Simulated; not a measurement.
Charge is removed step by step from the 3s down level of the actinium ion Ac2+, starting from [Ne] 3s(up 1, down 1) 3p6 3d10 4s2 4p6 4d10 4f14 5s2 5p6 5d10 6s2 6p6 7s1. Method: scalar-relativistic Kohn-Sham, r2SCAN, spin-polarised, spherical densities, finite nucleus; open shells are filled with parallel spins first (spin-orbit coupling, left out, can overturn this in heavy ions); meta-GGA in the generalised Kohn-Sham scheme; Fermi nuclear charge, rms radius 5.6697 fm; computed with a radial shooting solver on a logarithmic mesh with Libxc functionals.

| removed (e) | E - E(0) (eV) | eigenvalue (eV) | E minus straight line (eV) |
|---|---|---|---|
| 0 | 0.000 | -4968.4 | 0.000 |
| 0.1 | 496.33 | -4976.4 | -3.596 |
| 0.2 | 993.45 | -4984.3 | -6.393 |
| 0.3 | 1491.4 | -4992.3 | -8.392 |
| 0.4 | 1990.1 | -5000.3 | -9.591 |
| 0.5 | 2489.6 | -5008.2 | -9.991 |
| 0.6 | 2989.9 | -5016.2 | -9.592 |
| 0.7 | 3491.1 | -5024.2 | -8.393 |
| 0.8 | 3993.0 | -5032.1 | -6.395 |
| 0.9 | 4495.7 | -5040.1 | -3.597 |
| 1 | 4999.2 | -5048.1 | 0.000 |

Removing the whole electron costs 4999.2 eV by Delta-SCF, against 4968.4 eV from minus the eigenvalue at the starting occupation. Slater's transition state (half an electron removed) gives 5008.2 eV. Integrating minus the eigenvalue over the occupation (Janak's theorem) gives 5008.2 eV. In this scalar-relativistic scheme the density is built from large components alone, so the theorem holds only approximately. The mean slope of the eigenvalue, de/dn, is 79.7 eV per electron.

Cost: 11 timed runs behind this took 0.34 to 0.39 s of wall time each (median 0.35 s), on one thread (processor not recorded).
